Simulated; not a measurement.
These are the eigenvalues of the occupied orbitals of an atom or ion with whole-number occupations (eV). Method: non-relativistic Kohn-Sham, SCAN, spin-polarised, spherical densities, point nucleus; meta-GGA in the generalised Kohn-Sham scheme; computed with a radial shooting solver on a logarithmic mesh with Libxc functionals.

| orbital | eigenvalue |
|---|---|
| 1s up | -137884.2 |
| 1s down | -137883.0 |
| 2s up | -27083.66 |
| 2s down | -27083.04 |
| 2p up | -26404.44 |
| 2p down | -26403.45 |
| 3s up | -9278.289 |
| 3s down | -9277.783 |
| 3p up | -8946.325 |
| 3p down | -8945.273 |
| 3d up | -8331.629 |
| 3d down | -8330.263 |
| 4s up | -4279.525 |
| 4s down | -4278.337 |
| 4p up | -4119.745 |
| 4p down | -4117.999 |
| 4d up | -3831.657 |
| 4d down | -3829.436 |
| 5s up | -2434.141 |
| 5s down | -2420.988 |
| 5p up | -2353.360 |

Which element is it, and in what charge state? The configuration may be excited. Open shells, if any, are filled with parallel spins first.

Answer. Z = 106, seaborgium, charge +56: Sg56+ in [Kr] 4d10 5s2 5p2. The list shows which subshells hold electrons but not how many an open one holds; the 1s level, -5067.2 hartree, gives Z - s = 100.7 by -(Z - s)^2/2, which with screening narrows Z to a few neighbours, and the depths of the outer levels then fix element, charge and occupations together.

The run behind this needed 1.2 s of wall time on one thread (processor not recorded).
